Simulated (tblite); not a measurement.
C5H9BO2S.
Cartesian coordinates in Å at the GFN2-xTB level; atoms count from 1:
```
atom  x, y, z in Å
C1    -2.3854    0.8251   -0.4737
C2    -1.6446   -0.3165    0.1112
S3    -2.2396   -1.2267    1.3165
C4    -0.2710   -0.6079   -0.4366
C5     0.7975   -0.2199    0.6022
C6     2.1783   -0.4221   -0.0165
O7     2.2929    0.2409   -1.2596
B8     1.1917    0.4666   -2.0017
O9    -0.0585    0.0800   -1.6507
H10   -2.5403    0.6438   -1.5380
H11   -3.3404    0.9638    0.0254
H12   -1.7863    1.7335   -0.4005
H13   -0.1948   -1.6897   -0.6277
H14    0.6667    0.8350    0.8558
H15    0.6814   -0.8243    1.5007
H16    2.9563   -0.0163    0.6386
H17    2.3727   -1.4909   -0.1714
H18    1.3148    1.0320   -3.0151
```

Level: GFN2-xTB in tblite, geometry and Hessian alike; calculated harmonic values, unscaled, isolated species. Errors from tens to a few hundred cm⁻¹ against measured bands are possible. Modes of hydrogen on boron can be 10 to 20 % off. One conformer, not necessarily the lowest.

Harmonic wavenumbers (cm⁻¹): 33.2, 82.8, 122.8, 155.5, 226.6, 264.4, 295.2, 363.7, 421.9, 448.4, 499.7, 538.0, 693.7, 773.0, 803.4, 874.8, 898.7, 928.6, 961.1, 989.7, 1003.9, 1022.0, 1072.9, 1105.2, 1162.3, 1171.9, 1196.4, 1213.0, 1230.4, 1236.7, 1255.8, 1309.1, 1314.0, 1335.4, 1371.4, 1429.1, 1447.9, 1452.9, 1474.0, 2678.1, 2856.6, 2902.4, 2938.1, 2978.5, 2985.6, 3007.1, 3013.8, 3054.7.

A = 2917, B = 898.1, C = 735.8 MHz; mass 144.042 u (most abundant isotopes); point group C1, symmetry number 1.

Problem. Zero-point energy?

Solution. Half the sum of the wavenumbers: 30297 cm⁻¹ = 86.62 kcal/mol.

Problem. Give the ideal-gas entropy at 350 K and 1 bar in the rigid-rotor, harmonic-oscillator model (classical rotation).

Solution. Translation 41.63, rotation 29.98, vibration 31.10: S = 102.7 cal/(mol K).

Problem. And Cp and H(350 K) − H(0)?

Solution. Cp = 41.01 cal/(mol K), of which vibrations give 33.06 (their classical limit is 48 R = 95.4); H(350 K) − H(0) = 8.45 kcal/mol without the zero-point energy, 5.67 from vibrations.

Problem. Blend soft modes into free rotors: weight 1/[1 + (100 cm⁻¹/ν̃)⁴] for the oscillator and the rest for a rotor with moment μB/(μ + B), μ = h/(8π²ν), B = 10⁻⁴⁴ kg m². What vibrational entropy results?

Solution. 28.45 cal/(mol K) in place of 31.10, which changes −T·S at 350 K by +0.93 kcal/mol.

Problem. What must be added to the electronic energy to get the Gibbs energy at 350 K and 1 bar?

Solution. ZPE + [H(350 K) − H(0)] − T·S = 86.62 + 8.45 − 35.95 = 59.12 kcal/mol.

Problem. Which modes carry the vibrational entropy at 350 K?

Solution. 33.2 cm⁻¹: 5.95; 82.8 cm⁻¹: 4.14; 122.8 cm⁻¹: 3.37; 155.5 cm⁻¹: 2.91; 226.6 cm⁻¹: 2.20; 264.4 cm⁻¹: 1.92 cal/(mol K); the other 42 give 10.63 together.

Problem. How do the functions run with temperature in this model?

Solution. 
```
 T (K)  S (cal/(mol K))  Cp (cal/(mol K))  H − H(0) (kcal/mol)  G − H(0) (kcal/mol)  ln q(vib)
    50             59.4              12.5                 0.50                -2.47       0.63
   100             69.6              17.4                 1.25                -5.71       1.72
298.15             96.6              35.8                 6.46               -22.33       6.29
373.15            105.4              43.3                 9.43               -29.90       8.04
   500            119.7              54.4                15.65               -44.19      11.01
   750            144.9              69.6                31.31               -77.35      16.81
  1000            166.3              79.1                49.99              -116.32      22.30
```

q(vib) and H(0) count from the zero-point level.

Hindered rotation and anharmonicity are outside this model. Other conformers, if any are populated, would add a mixing term that is left out. The structure is chiral; the term R ln 2 for an equal mix with its mirror image is left out.

Cost: the GFN2-xTB harmonic vibrations run behind this (18 atoms in its input) needed 1.1 s on one thread of Arm Neoverse N1. The host was shared, so the time is rough.
